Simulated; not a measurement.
Ideal-gas functions of CH3F2GaSe (`[F][Ga]([F])[CH2][SeH]`) at 400 K and 1 bar, from a frequency run at PBE0-D4/def2-TZVP.

Molar mass 201.71 g/mol, point group C1 (symmetry number 1), electronic degeneracy 1, moments of inertia 117.565, 549.764, 599.362 u Å². Harmonic wavenumbers (cm⁻¹, unscaled): 41, 62, 138, 182, 203, 229, 555, 621, 650, 697, 705, 821, 1055, 1088, 1405, 2436, 3119, 3195.

Use S(trans) = R[1.5 ln M + 2.5 ln T − 1.1517]; rotational temperatures θ = 24.2544 K / I; S(rot) = R[ln(√π/σ · √(T³/θAθBθC)) + 1.5]; for each mode x = 1.438777 ν̃/T, S = R[x/(eˣ − 1) − ln(1 − e⁻ˣ)] and H = RT x/(eˣ − 1); 1 cm⁻¹ = 0.0119627 kJ/mol; R = 8.31446 J/(mol·K).

Question: By hand: the entropy, in J/(mol·K).

Answer: Translation 181.1. Rotation: θ = 0.2063, 0.0441, 0.0405 K, giving 124.8. Vibration, mode by mode: 24.24, 20.81, 14.22, 11.98, 11.11, 10.16, 3.82, 3.17, 2.92, 2.56, 2.50, 1.80, 0.91, 0.83, 0.32, 0.01, 0.00, 0.00, in all 111.4. Electronic 0.0. Sum 417.3 J/(mol·K).

Question: By hand: H − E and G − E in kJ/mol, counted from the electronic energy.

Answer: Zero-point energy ½ × 17202 × 0.0119627 = 102.9; thermal vibration 20.8; translation, rotation and pV give 4 RT = 13.3. H − E = 137.0 kJ/mol, and G − E = 137.0 − 400 × 417.3/1000 = -29.9 kJ/mol.

Vibration gives 27 % of the entropy, 59.3 J/(mol·K) of it from the modes under 150 cm⁻¹: soft modes count most, and the harmonic formula is weakest for them. The sum counts one conformer and one mirror image; others add a mixing term.

Wall times of runs on this molecule (8 atoms): PBE0-D4/def2-TZVP relaxation, 1.8 min; PBE0-D4/def2-TZVP vibrational analysis, 3.2 min. They ran on 4 threads of Arm Neoverse V2. The hosts were shared with other jobs. The program was a development build.
